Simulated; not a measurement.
Results of a calculation; reference values are marked as such.
Kinetic energies: the exact non-interacting value of the Kohn-Sham orbitals and orbital-free approximations, as 100 (|E| - |E exact|)/|E exact|, negative where the magnitude is too small. Species: Bi [Hg] 6p3; Mc [Rn] 5f14 6d10 7s2 7p3; K4+ [Ne] 3s2 3p3; Yb2+ [Xe] 4f14. Code: a radial shooting solver on a logarithmic mesh with Libxc functionals. Model: non-relativistic Kohn-Sham, exchange-only B88, spin-polarised, spherical densities, point nucleus. Every spin shell is full or empty, so the densities are truly spherical. Functionals are evaluated on that one density, not self-consistently.

functional            Bi       Mc      K4+     Yb2+
exact (hartree)  20095.7  43584.2  594.068  13391.7
Thomas-Fermi       -4.55    -4.10    -7.05    -4.89
von Weizsacker    -65.04   -68.68   -41.72   -62.92
TF + vW/9          -0.67    -0.62    -0.57    -0.77
TF + vW/5          +2.44    +2.16    +4.61    +2.53
LC94               +0.03    +0.04    +0.14    -0.05
APBEK              +0.05    +0.05    +0.26    -0.02
Perdew 92          -0.66    -0.62    -0.56    -0.76
Pearson            -0.82    -0.74    -1.45    -0.94
LKT               +15.70   +13.89   +29.07   +16.70
DePristo-Kress     -0.19    -0.21    +0.06    -0.26
Ernzerhof          -0.46    -0.45    +0.01    -0.54

Cost: 4 timed runs behind this took 0.17 to 0.54 s of wall time each, on one thread (processor not recorded).
